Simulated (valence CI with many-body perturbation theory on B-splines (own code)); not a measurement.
The numbers below are computed, except where a source is named.
**Sensitivity of CI+MBPT for Xe²²⁺**

Level of theory: relativistic CI+MBPT: four valence electrons over a frozen Dirac-Fock core [Ar] 3d10, a basis of 6 s, 6 p, 5 d, 3 f, 1 g functions for each j, with the one-electron correlation potential Σ1, the two-electron term Σ2, the three-electron term Σ3, Breit, model QED; selected CI, second order for the rest, scaled by the run's own slope (own B-spline code, finite nucleus).

No measured levels were compared; by estimate levels hold to about 250 cm⁻¹ or 0.2 % of their energy and the worst to 1 %, as in measured heavy ions of charge 2 to 7; those with d or f electrons hold less well.

The reference run has the lowest level (4s^2 4p1/2^2) J=0 and an ionisation energy of 701.353 eV. Its largest variational space holds 10014 state functions.

Levels are named by their leading jj configuration (3d3/2^4 stands for four electrons in 3d with j = 3/2), which in mixed levels can hold well under half, so a name can repeat and another be missing. Letters in brackets count levels of one name in rising energy.

Changed runs:
A. selection threshold (hartree) 2e-08 → 2e-07
B. size limit of the variational space 10000 → 3000; scale of Σ1 1 → 1.1
C. size limit of the variational space 10000 → 1500; factor on the speed of light 1 → 100; QED terms on → off
D. scale of Σ2 1 → 3 (bad on purpose)

Excitation energies of the reference run in cm⁻¹, and shifts in cm⁻¹:

| Level | Reference | A | B | C | D |
| --- | --- | --- | --- | --- | --- |
| (4s^2 4p1/2 4p3/2) J=1 | 113512 | -0.1 | +87 | -113509 | +1442 |
| (4s^2 4p1/2 4p3/2) J=2 | 133431 | +0.4 | +90 |  | +772 |
| (4s^2 4p3/2^2) J=2 | 262242 | 0 | +178 |  | +1763 |
| (4s^2 4p3/2^2) J=0 | 309656 | -0.1 | +180 | -229135 | -110 |
| (4s 4p1/2^2 4p3/2) J=2 | 504977 | -0.1 | +94 | -213322 | +6344 |
| (4s 4p1/2^2 4p3/2) J=1 | 577975 | +0.2 | +95 | -197450 | -167 |
| (4s 4p1/2 4p3/2^2) J=2 [a] | 620795 | -0.2 | +155 | -240271 | +5805 |
| (4s 4p1/2 4p3/2^2) J=3 | 654632 | -0.7 | +166 | -274108 | +4633 |
| (4s 4p1/2 4p3/2^2) J=0 | 696181 | +0.2 | +171 | -274473 | +1965 |
| (4s 4p1/2 4p3/2^2) J=1 [a] | 711411 | 0 | +178 | -289703 | -424 |
| (4s 4p1/2 4p3/2^2) J=2 [b] | 715985 | -0.3 | +161 |  | -538 |
| (4s 4p1/2 4p3/2^2) J=1 [b] | 759237 | 0 | +164 | -246103 | -12796 |
| Ionisation energy (eV) | 701.353 | -2.1e-05 | +0.144 | -16.451 | -0.023 |

A blank means that the level has no clear partner in that run.

Timing: 5 timed runs behind this needed 35 to 45 s of wall time each (median 42 s), on one thread of Arm Neoverse N1. The hosts were shared with other jobs.
